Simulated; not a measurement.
The numbers below are computed, except where a source is named.
Initial-state core-level shifts of the thorium ion Th3+ when its valence configuration changes from [Rn] 5f1. Code: a radial shooting solver on a logarithmic mesh with Libxc functionals. Model: Dirac Kohn-Sham, LDA (Slater exchange, Perdew-Wang correlation), spin-unpolarised, spherical densities, point nucleus; open shells are shared between the two j in proportion to 2j + 1. Shifts are changes of the shell-averaged eigenvalues in eV (positive: less bound).

| valence | 1s | 2s | 4s | 4p |
|---|---|---|---|---|
| 7s1 | -6.383 | -6.739 | -7.009 | -6.995 |
| 5f0.5 6d0.5 | -2.186 | -2.306 | -2.459 | -2.454 |
| 6d1 | -4.490 | -4.741 | -5.055 | -5.043 |
| 7p1 | -7.603 | -7.953 | -8.225 | -8.211 |
| 5f0.5 7s0.5 | -3.100 | -3.270 | -3.401 | -3.395 |

Timing: 6 timed runs behind this took 0.25 to 0.3 s of wall time each (median 0.28 s), on one thread (processor not recorded).
